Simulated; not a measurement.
Values are calculated unless marked as measured or tabulated.
Species: Lv. Configuration: [Rn] 5f14 6d10 7s2 7p4 (a chosen configuration; the ground configuration is not known). Level of theory: Dirac Kohn-Sham, PBE, spin-unpolarised, spherical densities, point nucleus; open shells are shared between the two j in proportion to 2j + 1 (a radial shooting solver on a logarithmic mesh with Libxc functionals).

Normalised radial functions P(r) = r R(r) (large component), r in bohr:

| r | 7s1/2 | 7p3/2 |
|---|---|---|
| 0.001571 | 0.0850 | 0.0024 |
| 0.00218 | 0.0892 | 0.0042 |
| 0.003003 | 0.0880 | 0.0072 |
| 0.004135 | 0.0784 | 0.0119 |
| 0.00574 | 0.0561 | 0.0195 |
| 0.007905 | 0.0195 | 0.0304 |
| 0.01089 | -0.0306 | 0.0447 |
| 0.01511 | -0.0860 | 0.0608 |
| 0.02081 | -0.1212 | 0.0715 |
| 0.02889 | -0.1034 | 0.0651 |
| 0.03979 | -0.0123 | 0.0288 |
| 0.05479 | 0.1168 | -0.0360 |
| 0.07606 | 0.1665 | -0.0924 |
| 0.1047 | 0.0234 | -0.0687 |
| 0.1442 | -0.1974 | 0.0488 |
| 0.2002 | -0.1539 | 0.1307 |
| 0.2758 | 0.1929 | 0.0152 |
| 0.3798 | 0.2743 | -0.1676 |
| 0.5272 | -0.1963 | -0.0902 |
| 0.726 | -0.4502 | 0.1945 |
| 0.9998 | 0.0386 | 0.2585 |
| 1.388 | 0.7089 | -0.0589 |
| 1.911 | 0.8349 | -0.4446 |
| 2.632 | 0.5232 | -0.6115 |
| 3.654 | 0.1902 | -0.5215 |
| 5.032 | 0.0399 | -0.3125 |
| 6.929 | 0.0041 | -0.1304 |
| 9.619 | 0.0002 | -0.0330 |

7s1/2: eigenvalue -21.489 eV, 6 radial nodes at r = 0.00903, 0.0411, 0.108, 0.233, 0.470, 0.983 bohr, <r> = 1.95 bohr, 90 % of the charge inside 2.80 bohr. 7p3/2: eigenvalue -4.029 eV, 5 radial nodes at r = 0.0464, 0.128, 0.282, 0.586, 1.33 bohr, <r> = 3.37 bohr, 90 % of the charge inside 5.10 bohr.

Timing: the calculation behind this took 0.27 s of wall time on one thread (processor not recorded).
